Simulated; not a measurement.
A set of 12 reactions (silylene extrusion), with CCSD(T)/CBS values in kJ/mol:

| reaction | ΔE |
| --- | --- |
| `CCC([SiH3])Cl` → `CCCCl` + `[SiH2]` | 224.5 |
| `CC[Si](O)(F)F` → `CCF` + `O[Si]F` | 384.0 |
| `C[Si](C)(C)C1C=CC=C1` → `C[Si]C` + `CC1C=CC=C1` | 294.8 |
| `C[Si](F)(S)Br` → `F[Si]Br` + CH₃SH | 278.1 |
| `N[SiH](O)CO` → `OCO` + `N[SiH]` | 297.6 |
| `CC([SiH3])[SeH]` → `CC[SeH]` + `[SiH2]` | 230.2 |
| `CC[Si](O)(F)F` → `F[Si]F` + `CCO` | 357.2 |
| `N[SiH](S)I` → HI + `N[Si]S` | 214.3 |
| `CC[N]([GeH3])[SiH](C)C` → `C[Si]C` + `CC[NH][GeH3]` | 296.2 |
| `N=C([SiH3])I` → `N=CI` + `[SiH2]` | 239.9 |
| `O=C([SiH3])[SiH2]S` → `O=C([SiH3])S` + `[SiH2]` | 268.3 |
| `CSB[SiH2]O` → `BSC` + `O[SiH]` | 169.9 |

Calculated with an electronic-structure code (gas phase, PBE0-D4/def2-TZVP geometries, no zero-point term in ΔE). CCSD(T)/CBS is the MP2 limit (def2-TZVPP, def2-QZVPP) plus CCSD(T) − MP2 in def2-TZVPP, frozen cores. This one scheme is used for every species. Functionals use def2-TZVPP. B3LYP here is the variant with VWN-RPA as its local correlation; programs differ in this. Elements past krypton have def2 core potentials. For Br, Ge, I, Se outer-core shells are correlated without core-valence functions, which leaves a few kJ/mol of doubt a bond. Scalar relativity is left out up to krypton. One conformer a species, not always the lowest.

**Question.** Give the mean, mean absolute and largest difference (level minus CCSD(T)/CBS, kJ/mol) for: PBE-D4, r2SCAN-D4, PBE0-D4, B3LYP-D4, ωB97X-V, ωB97M-V, B2PLYP, PBE, B3LYP, SCS-MP2/def2-TZVPP, CCSD(T)/def2-TZVPP, HF/def2-QZVPP, MP2/def2-QZVPP, HF/CBS(def2). (Best estimate.)

**Answer.** The calculation gave: 
```tsv
level	mean	mean absolute	largest
PBE-D4	-8.4	10.9	-29.5
r2SCAN-D4	13.7	13.7	22.4
PBE0-D4	5.5	6.8	14.1
B3LYP-D4	-10.6	10.6	-21.0
ωB97X-V	4.1	5.4	8.1
ωB97M-V	-8.7	8.7	-17.3
B2PLYP	-13.1	13.1	-17.9
PBE	-20.7	20.7	-40.7
B3LYP	-30.2	30.2	-38.8
SCS-MP2/def2-TZVPP	-0.9	2.0	-5.0
CCSD(T)/def2-TZVPP	-7.6	7.6	-13.9
HF/def2-QZVPP	-21.7	21.7	-45.2
MP2/def2-QZVPP	18.1	18.1	28.7
HF/CBS(def2)	-21.7	21.7	-45.2
```

The largest T1 diagnostic in the set is 0.017, for `O=C([SiH3])S` (customary mark 0.02).

CCSD(T)/CBS is a level of theory with its own doubt, and the functionals carry their triple-zeta basis error, so these figures describe this set and don't rank the functionals.

Wall times of runs on species here (2 to 23 atoms): PBE-D4/def2-TZVPP single point (31 runs), 0.3 to 13 s each on 2 to 5 threads, plus one NVIDIA H100 GPU for 2 of the runs; B97M-V/def2-TZVPP single point (30 runs), 0.65 to 22 s each on 2 to 5 threads, plus one NVIDIA H100 GPU for 2 of the runs; wB97M-V/def2-TZVPP single point (31 runs), 0.85 to 26 s each on 2 to 5 threads, plus one NVIDIA H100 GPU for 2 of the runs; PBE0-D4/def2-TZVP vibrational analysis (28 runs), 0.9 s to 8.7 min each on 2 to 4 threads, plus one NVIDIA H100 GPU for one of the runs. They ran on various AMD EPYC, Arm Neoverse and Intel Xeon processors (where recorded). Some hosts and some GPUs were shared, so the times are rough. The program was a development build.
